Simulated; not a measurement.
Reaction (ligand exchange at the Al–Cl bond): `[SiH3][CH2][AlH][Cl]` + NH₃ → `[NH2][AlH][CH2][SiH3]` + HCl

Calculated with an electronic-structure code (gas phase, PBE0-D4/def2-TZVP geometries, no zero-point term in ΔE). CCSD(T)/CBS is the MP2 limit (def2-TZVPP, def2-QZVPP) plus CCSD(T) − MP2 in def2-TZVPP, frozen cores. This one scheme is used for every species. Functionals use def2-TZVPP. HSE06 is defined as in plane-wave codes. Each species was taken in one conformer, which may not be the lowest.

CCSD(T)/CBS gives +17.7 kcal/mol.

(1) Another level gave +18.2 kcal/mol. Which?
A. CCSD(T)/def2-TZVPP
B. LDA (SPW92)/def2-TZVPP
C. HSE06-D4/def2-TZVPP
D. HF/def2-TZVPP

(2) What do rigid-rotor, harmonic-oscillator terms from PBE0-D4/def2-TZVP frequencies (298.15 K, 1 bar) make of the CCSD(T)/CBS value? (Estimate.)

Largest T1 diagnostic among the species: 0.011.

## Answers

(1) C. HSE06-D4 18.2, CCSD(T)/def2-TZVPP 17.0, LDA (SPW92) 15.3, HF/def2-TZVPP 19.8 kcal/mol.

(2) The program gave: ΔZPE = -2.1 kcal/mol, ΔH = +15.5 kcal/mol, ΔS = -8 J/(mol·K), ΔG = +16.1 kcal/mol. Modes under 50 cm⁻¹ make the entropy rough.

Leaving LDA and LC-ωPBE aside and taking each functional with its dispersion term where it has one, the values, not all of them listed here, spread over 2.1 kcal/mol, from BLYP-D4 to PBE-QIDH. LDA lies −2.2 kcal/mol from PBE without D4. From BLYP to BHLYP (50 % exact exchange), in def2-TZVPP and without D4, ΔE moves by +1.3 kcal/mol.

CCSD(T)/CBS has its own doubt, a few kJ/mol and more with outer-core shells, so smaller differences from it don't rank the levels.

Wall times of runs on species here (2 to 12 atoms): BLYP-D4/def2-TZVPP single point (4 runs), 0.2 to 5.5 s each; LC-wPBE/def2-TZVPP single point (3 runs), 0.75 to 7 s each; CCSD(T)/def2-TZVPP single point (4 runs), 0.25 s to 6.2 min each; PBE0-D4/def2-TZVP vibrational analysis (4 runs), 1.5 s to 5.2 min each. They ran on 2 to 4 threads of various AMD EPYC and Intel Xeon processors (where recorded). Some hosts were shared, and the program was a development build.
